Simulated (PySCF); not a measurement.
Spectrum to structure. Method: TDDFT PBE0/def2-SVPD, vertical, gas phase, core orbitals frozen in the response (PySCF). Geometries: GFN2-xTB, one conformer each.

| state | E (eV) | λ (nm) | f |
| --- | --- | --- | --- |
| S1 | 3.13 | 395.9 | 0.0020 |
| S2 | 3.94 | 314.7 | 0.0008 |
| S3 | 5.08 | 243.8 | 0.0004 |
| S4 | 5.23 | 236.9 | 0.239 |
| S5 | 5.29 | 234.2 | 0.012 |
| S6 | 5.74 | 216.2 | 0.0002 |

Triplets computed (Tamm–Dancoff): 2.50, 3.51 eV.

Question: Which candidate is it? All have the formula C7H6N2.
A. `n1ncc(c(C)c1)C#C`
B. `N#CCC[C@H]1C=C1C#N`
C. `N#Cc1ccccc1N`
D. `c1ccc2[nH]ncc2c1`
E. `N#CC(C#N)[C@@H]1C=CC1`

Answer: A. Its S1, at 3.13 eV, is the lowest among the candidates; the nearest of the others has S1 at 4.32 eV. S1 is HOMO→LUMO (99%). Löwdin shares by element: HOMO nitrogen 77%, carbon 15% or more; LUMO carbon 43% or more, nitrogen 19% or more (atoms not listed hold the other 38%). At the same level the other candidates give, for their lowest levels:
- `N#CC(C#N)[C@@H]1C=CC1`: 6.93 eV (f 0.045); 6.96 eV (f 0.011); 7.15 eV (f 0.165); 7.49 eV (f 0.001); 7.63 eV (f 0.002); T1 4.34 eV; HOMO -8.24, LUMO -0.63 eV
- `N#CCC[C@H]1C=C1C#N`: 5.08 eV (f 0.001); 5.27 eV (f 0.127); 6.15 eV (f 0.005); 6.45 eV (f 0.000); 6.60 eV (f 0.003); T1 3.17 eV; HOMO -8.22, LUMO -2.27 eV
- `N#Cc1ccccc1N`: 4.32 eV (f 0.088); 5.43 eV (f 0.053); 5.89 eV (f 0.012); 6.12 eV (f 0.085); 6.15 eV (f 0.490); T1 3.37 eV; HOMO -6.53, LUMO -1.34 eV
- `c1ccc2[nH]ncc2c1`: 4.87 eV (f 0.065); 5.25 eV (f 0.047); 6.08 eV (f 0.003); 6.30 eV (f 0.000); 6.47 eV (f 0.359); T1 3.48 eV; HOMO -6.58, LUMO -0.91 eV

Run times: 5 timed runs behind this (TDDFT PBE0/def2-SVPD; inputs of 15 atoms) took 42 to 80 s of wall time each (median 55 s), on one thread of various Arm Neoverse and Intel Xeon processors (where recorded). Some hosts were shared with other jobs.
